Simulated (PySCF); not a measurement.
Cost against result

Saddle point of CH$_{4}$O$_{2}$Si, singlet (SiH₄ + CO₂ → CH₄O₂Si ([O][CH][O][SiH3]); bonds formed: Si1–O6, H2–C7; bonds broken: Si1–H2), PBE0-D4/def2-TZVP structure:

```xyz
8
angstrom
Si -0.5674 -0.5101 -0.5233
H 0.8015 0.4328 -0.4501
H -0.2572 -0.6482 -1.9850
H -1.8656 0.1918 -0.4681
H -0.4554 -1.8753 0.0283
O -0.1907 0.2057 1.3721
C 0.8030 0.7614 0.9026
O 1.7317 1.4419 1.1235
```

Barriers are electronic and count from the start structure reached by relaxing down the imaginary mode.

PySCF 2.14 with density fitting (its default auxiliary sets; JK sets also for MP2 and CCSD(T)); basis: as named in each row; cores frozen in the correlated methods. B3LYP uses VWN-RPA correlation. Extrapolation: Hartree–Fock as exp(−7.88 √X), correlation as X^−2.97.

Times are rough, for one single point on 4 threads of a shared host (Arm Neoverse V2).

The estimate by CCSD(T) at an estimated basis limit (MP2 extrapolated from triple and quadruple zeta, plus CCSD(T) − MP2 in triple zeta) is 181.6 kJ/mol.

```
   method       basis  time (s)  barrier (kJ/mol)  method less estimate
       HF      STO-3G   under 1             323.9                 142.4
 B3LYP-D4       6-31G         2             212.1                  30.5
  PBE0-D4    def2-SVP         4             173.0                  -8.6
   PBE-D4    def2-SVP         4             158.0                 -23.5
      MP2  def2-QZVPP         5             182.6                   1.0
    SPW92  def2-TZVPP         8             112.7                 -68.9
  PBE0-D4  def2-TZVPP         9             163.3                 -18.3
  CCSD(T)    def2-SVP        10             217.5                  36.0
   PBE-D4  def2-TZVPP        10             149.9                 -31.7
 B3LYP-D4  def2-TZVPP        10             180.1                  -1.5
 BHLYP-D4  def2-TZVPP        10             194.6                  13.0
r2SCAN-D4  def2-TZVPP        24             161.0                 -20.6
  wB97M-V  def2-TZVPP       130             175.7                  -5.8
  CCSD(T)  def2-TZVPP       340             188.4                   6.8
```

All methods are single points on the PBE0-D4 structures.

T1 diagnostic: at most 0.020.

Labels in which every atom is bracketed show which atoms are joined, not bond orders.
